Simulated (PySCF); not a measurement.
Species: Cu(AsMe3)F, C3H9AsCuF (singlet state).
Structure used (PBE0-D3(BJ)/def2-SVP), in Å, numbered top down from 1:
```xyz
15
C3H9AsCuF angstrom
Cu     0.0355   -0.0288   -2.6104
As     0.0037   -0.0093   -0.3696
C      1.3340   -1.0999    0.5313
C      0.2727    1.7108    0.4890
C     -1.6334   -0.6151    0.4802
H      1.2197   -1.0338    1.6229
H      2.3373   -0.7561    0.2432
H      1.2197   -2.1447    0.2109
H      1.2404    2.1218    0.1706
H     -0.5188    2.4026    0.1686
H      0.2579    1.6107    1.5839
H     -2.4640    0.0271    0.1562
H     -1.8460   -1.6449    0.1614
H     -1.5429   -0.5781    1.5754
F      0.0515   -0.0384   -4.3696
```

Computed with delta-SCF UKS SCAN, pcX-2 on the ionised atom (unc-x2c-TZVPall on a metal), pcseg-1 elsewhere, spin-free X2C in PySCF 2.14.0. Each 1s hole has a ground state of its own, since the core basis sits on the ionised atom alone.

```
ionised atom  basis functions  E(ground) (Eh)  E(ionised) (Eh)
          C3              190     -4126.92356      -4116.22760
         F15              190     -4126.97255      -4101.68576
```

Q: What are the 1s binding energies?

A: E(ionised) − E(ground), at 27.2114 eV a hartree:

```csv
atom,environment,difference (Eh),binding energy (eV)
C3,carbon bonded to As and 3 H,10.69596,291.05
F15,fluorine bonded to Cu,25.28679,688.09
```

Q: How much do the ground-state energies differ, and what would follow from using one of them for all holes?

A: They run from -4126.9726 Eh (core basis on F15) to -4126.9236 Eh (on C3), 0.0490 Eh or 1.33 eV apart, though the state is the same; only basis and grid differ. Pairing the ion of C3 with the ground state of F15 would put its binding energy 1.33 eV too high.

Only 1s holes are shown. The first atom of each set that the bonding makes equivalent was ionised and stands for the set. Isolated species at its PBE0-D3(BJ)/def2-SVP geometry, gas phase. Metal 2p energies of this one-determinant scheme are less reliable than its 1s energies.

The run took 45 s wall on Arm Neoverse V2, one thread, on a shared host, and the process peaked at 0.72 GiB of memory.
